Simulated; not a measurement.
Reactions of `CO[SiH2][AlH][CH3]`.

Program: an electronic-structure code. Geometries: PBE0-D4/def2-TZVP. ΔE: electronic, gas phase. CCSD(T)/CBS adds triple-zeta CCSD(T) − MP2 to the extrapolated MP2 energy (def2 sets, frozen cores). This one scheme is used for every species, atoms too. DFT in def2-TZVPP. No spin–orbit coupling; open shells (•) take unrestricted orbitals. Spin–orbit coupling would lower the free atoms: a little for Al, C, O, Si. Elements past krypton have def2 core potentials. Bonds to I, Mg, Se are less sure, by a few kJ/mol each and by 10 to 20 or more in all where they break to atoms, as the def2 sets lack core-valence functions. Scalar relativity is left out up to krypton. One conformer a species, not always the lowest.

```tsv
reaction	PBE0-D4 (kJ/mol)	PBE-D4 (kJ/mol)	MP2/CBS(def2) (kJ/mol)
`CO[SiH2][AlH][CH3]` + H₂S → `[CH3][AlH][SiH2]S` + CH₃OH	10	9	15
`CO[SiH2][AlH][CH3]` + HCl → `CO[SiH2]Cl` + `[CH3][AlH2]`	-109	-102	-132
`CO[SiH2][AlH][CH3]` + `[OH][Mg][SH]` → `C[S][Mg][OH]` + `CO[SiH2][AlH2]`	74	74	75
`CO[SiH2][AlH][CH3]` + H₂ → `CO[SiH2][AlH2]` + CH₄	-26	-22	-21
`CO[SiH2][AlH][CH3]` + PH₃ → `CO[SiH2]P` + `[CH3][AlH2]`	-25	-22	-38
`CO[SiH2][AlH][CH3]` + HI → `[CH3][AlH][I]` + `CO[SiH3]`	-164	-154	-193
`CO[SiH2][AlH][CH3]` + `B[SiH2]C` → `B[SiH2][CH2][AlH][CH3]` + `CO[SiH3]`	-13	-10	-33
`CO[SiH2][AlH][CH3]` → `C[SiH2][Al]([CH3])[OH]`	-163	-164	-175
`CO[SiH2][AlH][CH3]` → Al• + 2 C• + 9 H• + O• + Si•	4775	4825	4832
`CO[SiH2][AlH][CH3]` + H₂Se → `[CH3][AlH][SiH2][SeH]` + CH₃OH	2	2	5
```

Q: Give the CCSD(T)/CBS values in the same order. (An estimate is asked.)

A: the program gave: 18, -119, 74, -26, -29, -176, -23, -166, 4806, 8 kJ/mol.

Largest T1 diagnostic: 0.018, for Al•.

Wall-clock times of runs on species here (2 to 15 atoms): PBE0-D4/def2-TZVPP single point (22 runs), 0.05 to 5.5 s each; PBE-D4/def2-TZVPP single point (22 runs), 0.1 to 4.1 s each; PBE0-D4/def2-TZVP relaxation (22 runs), 0.15 s to 3.3 min each; PBE0-D4/def2-TZVP vibrational analysis (18 runs), 0.15 s to 4.7 min each; CCSD(T)/def2-TZVPP single point (22 runs), 0.1 s to 20 min each. They ran on 2 to 4 threads of various AMD EPYC, Arm Neoverse and Intel Xeon processors (where recorded). Some hosts were shared, and the program was a development build.
